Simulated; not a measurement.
The same redistribution along the group Mg, Zn, Cd.

Isolated molecules relaxed with PBE0-D4/def2-TZVP; ΔE leaves out vibrations. CCSD(T)/CBS is the MP2 limit (def2-TZVPP, def2-QZVPP) plus CCSD(T) − MP2 in def2-TZVPP, frozen cores. Functionals use def2-TZVPP. Elements past krypton have def2 core potentials. For Br, Cd, Mg outer-core shells are correlated without core-valence functions, which leaves a few kJ/mol of doubt a bond. Scalar relativity is left out up to krypton. Each species was taken in one conformer, which may not be the lowest.

| reaction | revPBE-D4 (kJ/mol) | B2PLYP (kJ/mol) | CCSD(T)/CBS(def2) (kJ/mol) |
| --- | --- | --- | --- |
| `[CH3][Mg][Br]` + `C[CH2][Mg][F]` → `C[CH2][Mg][CH3]` + `[F][Mg][Br]` | 18 | 21 | 17 |
| `[CH3][Zn][Br]` + `C[CH2][Zn][F]` → `C[CH2][Zn][CH3]` + `[F][Zn][Br]` | 42 | 42 | 36 |
| `[CH3][Cd][Br]` + `C[CH2][Cd][F]` → `C[CH2][Cd][CH3]` + `[F][Cd][Br]` | 45 | 47 | 42 |

Largest T1 diagnostic: 0.015, for `C[CH2][Zn][F]`.

Wall times of runs on species here: CCSD(T)/def2-TZVPP single point (8 runs), 8 s to 7.8 min each. They ran on 2 to 4 threads of various AMD EPYC and Arm Neoverse processors (where recorded). Some shared hosts; development build.
